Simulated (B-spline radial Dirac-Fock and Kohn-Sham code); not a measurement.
The N4-O23O23 Auger spectrum of Ac⁷⁺

System: Ac⁷⁺ in the configuration [Xe] 4f14 5d10 6s2 6p2.

Model: multi-electron Dirac-Fock with separately optimised hole states, Breit and Lamb-shift corrections added in first order. Program: an atomic code on a B-spline grid. The two-hole levels come from diagonalising the Coulomb interaction among the jj configurations; intensities are independent-particle Coulomb rates. Kinetic energies are from the vacuum level. No correlation. Open outer shells are spectators and are not coupled to the holes.

| kinetic energy (eV) | J | leading jj holes (weight) | leading LS term (weight) | intensity (%) |
| --- | --- | --- | --- | --- |
| 130.8 | 0 | O2O2 (1.00) | ³P0 (0.61) | 11.3 |
| 175.4 | 2 | O2O3 (1.00) | ¹D2 (0.70) | 66.7 |
| 178.1 | 1 | O2O3 (1.00) | ³P1 (1.00) | 0.9 |
| 215.5 | 0 | O3O3 (1.00) | ¹S0 (0.61) | 0.4 |
| 220.5 | 2 | O3O3 (1.00) | ³P2 (0.70) | 20.6 |

The strongest line, by its leading LS label ¹D2, lies at 175.4 eV. The mean weight of the leading component is 1.00 in jj and 0.73 in LS coupling, so jj labels describe these levels better.

Run: 86 s of CPU time on 1 thread of Neoverse-N1 (shared host), peak memory 0.61 GiB.

Values without a named source are computed, but for edge energies of neutral atoms, which are taken from tables.
